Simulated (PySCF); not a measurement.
A PySCF script (with the pyscf-properties extension) for the NMR shieldings of SMILES B1N[C@@H](C2CC2)C[AsH]1, C$_{5}$H$_{11}$AsBN, on a GFN2-xTB geometry:

```python
import basis_set_exchange as bse
import numpy as np
from pyscf import gto, dft
from pyscf.prop import nmr

atoms = """
B     2.103773   -0.875627   -1.521080
N     0.810714   -0.427306   -1.394806
C     0.325712    0.123076   -0.134868
C    -1.133870   -0.218761    0.067106
C    -2.201452    0.639001   -0.546736
C    -1.993202    0.647011    0.936811
C     1.207371   -0.420603    0.988098
As    3.047482   -0.727033    0.274449
H     2.499080   -1.261486   -2.554343
H     0.134591   -0.373923   -2.143391
H     0.427194    1.220920   -0.174722
H    -1.318390   -1.287650    0.096650
H    -3.085282    0.160639   -0.941679
H    -1.895632    1.512409   -1.104459
H    -1.543637    1.522516    1.380737
H    -2.732182    0.174692    1.565627
H     0.823354   -1.393890    1.312638
H     1.188531    0.242837    1.854065
H     3.326040    0.752428    0.047606
"""
names = dict.fromkeys(["B", "N", "C", "As", "H"], "pcSseg-1")
basis = {el: gto.basis.parse(bse.get_basis(n, elements=[el], fmt="nwchem")) for el, n in names.items()}
mol = gto.M(atom=atoms, basis=basis, charge=0, verbose=0)
mf = dft.RKS(mol, xc="PBE0")
mf.grids.level = 2
mf.grids.alignment = dft.numint.BLKSIZE   # the property module wants whole blocks of grid points
mf.conv_tol = 1e-9
mf.kernel()

calc = nmr.RKS(mf)   # GIAO
C = mf.mo_coeff
Co = C[:, mf.mo_occ > 0]
resp = mf.gen_response(singlet=True, hermi=2)
def vind(x):   # induced exchange potential for any number of trial vectors
    d = np.einsum("pi,xij,qj->xpq", C, 2 * x.reshape(-1, C.shape[1], Co.shape[1]), Co, optimize=True)
    return np.einsum("xpq,pi,qj->xij", resp(d - d.transpose(0, 2, 1)), C, Co, optimize=True).ravel()
mo1, _ = nmr.rhf.solve_mo1(calc, with_cphf=vind)
sigma = calc.kernel(mo1)
for i, s in enumerate(sigma):   # ppm
    print("%2d %-2s %9.2f" % (i, mol.atom_pure_symbol(i), np.trace(s) / 3))
```

Problem. What does it print?

Solution. 
```
 0 B      54.03
 1 N      91.01
 2 C     111.37
 3 C     164.80
 4 C     180.50
 5 C     182.28
 6 C     157.03
 7 As   1668.46
 8 H      25.92
 9 H      25.95
10 H      28.97
11 H      31.06
12 H      31.08
13 H      31.41
14 H      31.45
15 H      31.11
16 H      30.46
17 H      29.57
18 H      28.96
```

These numbers come from an equivalent density-fitted implementation of the same equations, which agrees with the script to about 0.01 ppm for H and up to a few tenths of a ppm for heavy atoms, so last digits may differ.

Relativistic effects, spin–orbit coupling among them, are left out; they matter for As and for the light atoms bonded to it.

Size and cost of the density-fitted run: 215 basis functions, 82 s wall time on 1 thread of an Arm Neoverse N1, shared host; peak memory 0.96 GiB.
